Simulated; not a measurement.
A made-up structure of CH2ClFSi, singlet:

F1  (1.049, -1.775, 0.702)
C2  (-0.047, -0.896, 0.200)
Si3  (0.174, 0.987, -0.187)
Cl4  (-1.696, -1.852, -0.015)
H5  (1.643, 1.700, 0.037)
H6  (-1.123, 1.836, -0.737)
(Å)

It is relaxed with PBE-D4/def2-SVP and then PBE0-D4/def2-TZVP. Atoms count as bonded within 1.22 times the sum of their covalent radii (H–H: 0.88 Å). The end point is not checked to be a true minimum.

(1) Does its bonding change? (A judgement: the text doesn't fix the answer.)

Answers

(1) By the calculation: No: no bond forms or breaks.

Where it ends: The first stage lowers the energy by 1.48 eV in 5 steps. It ends as CH₂ClFSi ([F][C]([SiH2])[Cl]):
F1  (0.937, -1.585, 0.627)
C2  (-0.042, -0.800, 0.178)
Si3  (0.156, 0.881, -0.167)
Cl4  (-1.514, -1.653, -0.014)
H5  (1.467, 1.518, 0.033)
H6  (-1.003, 1.639, -0.658)
(Å)

Labels in which every atom is bracketed show which atoms are joined, not bond orders.

For scale, one of the runs: PBE0-D4/def2-TZVP relaxation, 148 basis functions, launched by `dft run in.yaml --threads 2 --pin off --events-out ev --progress --plain --max-ram 4352MiB`. The run took about 30 s on 2 CPU threads of an Arm Neoverse V1 (shared host).
